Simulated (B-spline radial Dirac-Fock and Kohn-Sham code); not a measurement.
Model: multi-electron Dirac-Fock with separately optimised hole states, Breit and Lamb-shift corrections added in first order. Program: an atomic code on a B-spline grid. Electron correlation is not included.

Q: An atom or ion in its tabulated ground configuration has these computed binding energies (the last is its least bound level). Which is it?

```
level  binding energy (eV)
    K              21558.2
   L1               3551.2
   L3               3182.6
   M1               1002.5
   M2                904.6
   M3                883.0
 M4,5                718.1
```

A: Tc¹⁷⁺: Z = 43 with 26 electrons, [Ar] 3d8. The hydrogen-like estimate √(E/Ry) = 39.8 for the K level lies 3.2 below Z (screening lowers it, relativity raises it); the outermost level, at 718.1 eV, fixes the charge.

Q: An atom or ion in its tabulated ground configuration has these computed binding energies (the last is its least bound level). Which is it?

```tsv
level	binding energy (eV)
M2	8236.8
M3	6623.7
N1	2921.2
N2	2709.1
N7	1390.7
O3	982.1
O4,5	824.5
```

A: Lr²⁷⁺: Z = 103 with 76 electrons, [Xe] 4f14 5d8.

Q: Identify the element and charge state from the binding energies below (tabulated ground configuration; the least bound level is included).

```csv
level,binding energy (eV)
L1,8928.9
M3,1827.7
M4,1488.9
M5,1456.0
N1,613.1
N3,497.5
"N6,7",203.7
```

A: Tb¹¹⁺: Z = 65 with 54 electrons, [Kr] 4d10 4f6 5s2.

Q: An atom or ion in its tabulated ground configuration has these computed binding energies (the last is its least bound level). Which is it?

```
level  binding energy (eV)
   1s              10665.9
   2s               1607.4
2p1/2               1445.8
2p3/2               1418.6
3p1/2                363.2
3p3/2                358.6
   3d                277.5
```

A: Ga¹⁰⁺: Z = 31 with 21 electrons, [Ar] 3d3. The hydrogen-like estimate √(E/Ry) = 28.0 for the K level lies 3.0 below Z; the outermost level, at 277.5 eV, fixes the charge.

Q: Identify the element and charge state from the binding energies below (tabulated ground configuration; the least bound level is included).

```tsv
level	binding energy (eV)
K	75767.7
L2	15961.5
L3	14514.0
M1	6379.6
M2	6156.9
M3	5788.9
M4,5	5478.3
```

A: Re⁵⁶⁺: Z = 75 with 19 electrons, [Ar] 3d1. The hydrogen-like estimate √(E/Ry) = 74.6 for the K level lies 0.4 below Z (screening lowers it, relativity raises it); the outermost level, at 5478.3 eV, fixes the charge.
